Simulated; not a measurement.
Saddle point of C2H6BF, singlet (C₂H₆BF ([CH3][B]([CH3])[F]) → C₂H₅B ([CH2][B][CH3]) + HF; bonds formed: F2–H4; bonds broken: B1–F2, C3–H4), PBE0-D4/def2-TZVP structure:

B1  (-0.022, 0.145, -0.027)
F2  (1.547, 0.195, -0.872)
C3  (-0.828, 0.416, -1.171)
H4  (0.713, -0.091, -1.456)
C5  (0.210, -0.377, 1.397)
H6  (-1.858, 0.076, -1.210)
H7  (-0.564, 1.115, -1.960)
H8  (0.779, -1.309, 1.418)
H9  (-0.746, -0.534, 1.901)
H10  (0.769, 0.364, 1.978)
(Å)

Energies are electronic, without zero-point energy. Barriers and step energies count from the start structure reached by relaxing down the imaginary mode; all methods use the PBE0-D4 structures, on which another method's saddle can fall below an end. Program: an electronic-structure code. Basis: def2-TZVPP, with def2-QZVPP for the basis limit. Cores are frozen in the correlated methods. B3LYP uses VWN-RPA correlation. Extrapolation: Hartree–Fock as exp(−7.88 √X), correlation as X^−2.97.

| method | barrier (kcal/mol) | step energy (kcal/mol) |
| --- | --- | --- |
| SPW92 | 74.88 | 73.23 |
| PBE-D4 | 77.61 | 69.61 |
| BLYP-D4 | ? | 67.82 |
| r2SCAN-D4 | 82.45 | 73.60 |
| B97M-V | 86.11 | 74.20 |
| PBE0-D4 | 83.61 | 73.36 |
| B3LYP-D4 | ? | 71.35 |
| r2SCAN0-D4 | 86.30 | 75.73 |
| BHLYP-D4 | 91.01 | 75.90 |
| CAM-B3LYP-D4 | ? | 74.41 |
| wB97X-V | 86.73 | 75.74 |
| wB97M-V | 84.03 | 73.48 |
| B2PLYP | 85.40 | 72.97 |
| PBE-QIDH | 87.22 | 76.19 |
| RPA on PBE | 85.09 | 73.89 |
| HF | 100.86 | 78.67 |
| MP2 | 85.19 | 74.13 |
| CCSD | 89.08 | 75.11 |
| CCSD(T) | 86.14 | 74.04 |

Task: Fill in the withheld barriers. (An estimate is asked for; the value comes from the calculation.)

Result: By the calculation: BLYP-D4 79.55; B3LYP-D4 84.26; CAM-B3LYP-D4 86.20 kcal/mol. Each is the energy of the saddle less that of the start structure, by the same method.

For comparison, the barrier by CCSD(T) at an estimated basis limit (MP2 extrapolated from triple and quadruple zeta, plus CCSD(T) − MP2 in triple zeta) is 85.80 kcal/mol.

T1 diagnostic: at most 0.014.

Labels in which every atom is bracketed show which atoms are joined, not bond orders.

For scale, one of the runs: CCSD(T)/def2-TZVPP, 208 basis functions, launched by `dft run in.yaml --threads 4 --pin off --events-out ev --progress --plain --max-ram 9574MiB`. Hardware: 4 CPU threads of an Intel Xeon Platinum 8375C, shared host. Wall time 24 s; peak host memory 3 GiB.
